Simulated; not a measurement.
Start from `CC(F)[SiH2]F` and change one atom or group to get `CC(F)F`.

PBE0-D4/def2-TZVP geometries, multiplicity 1. Each molecule was computed in one conformer, which needn't be the lowest.

```csv
property,`CC(F)[SiH2]F`
HOMO energy (ωB97M-V/def2-TZVPP) / eV,-10.76
HOMO–LUMO gap (PBE/def2-TZVPP) / eV,6.18
HOMO–LUMO gap (PBE0/def2-TZVPP) / eV,8.55
HOMO energy (PBE/def2-TZVPP) / eV,-6.99
size of the dipole moment (PBE/def2-TZVPP) / D,2.08
size of the dipole moment (ωB97M-V/def2-TZVPP) / D,2.21
```

Question: What does the change do to each property? (Best estimate.)

Answer: The calculation gave: 
```json
{"property": "HOMO energy (ωB97M-V/def2-TZVPP) / eV", "`CC(F)F`": "-12.08", "shift": "-1.32"}
{"property": "HOMO–LUMO gap (PBE/def2-TZVPP) / eV", "`CC(F)F`": "8.58", "shift": "2.40"}
{"property": "HOMO–LUMO gap (PBE0/def2-TZVPP) / eV", "`CC(F)F`": "11.15", "shift": "2.60"}
{"property": "HOMO energy (PBE/def2-TZVPP) / eV", "`CC(F)F`": "-7.87", "shift": "-0.88"}
{"property": "size of the dipole moment (PBE/def2-TZVPP) / D", "`CC(F)F`": "2.05", "shift": "-0.03"}
{"property": "size of the dipole moment (ωB97M-V/def2-TZVPP) / D", "`CC(F)F`": "2.19", "shift": "-0.02"}
```

With PBE0 the HOMO falls by 1.18 eV and the LUMO rises by 1.42 eV, so the gap widens by about 2.60 eV. PBE moves the HOMO by -0.88 eV and ωB97M-V by -1.32 eV. Dipoles are sizes alone; their direction can turn.

Positive LUMOs are unbound, so they and the gaps depend on the basis.

Wall-clock times of runs on species here (8 to 11 atoms): PBE0-D4/def2-TZVPP single point (2 runs), 2.3 to 2.9 s each on 2 to 4 threads; B97M-V/def2-TZVPP single point, 8 s on 2 threads; PBE0-D4/def2-TZVP relaxation (2 runs), 15 to 19 s each on 2 to 4 threads; PBE0-D4/def2-TZVP vibrational analysis, 87 s on 2 threads. The processor was Arm Neoverse V2 (where recorded). Some hosts were shared, so the times are rough. The program was a development build.
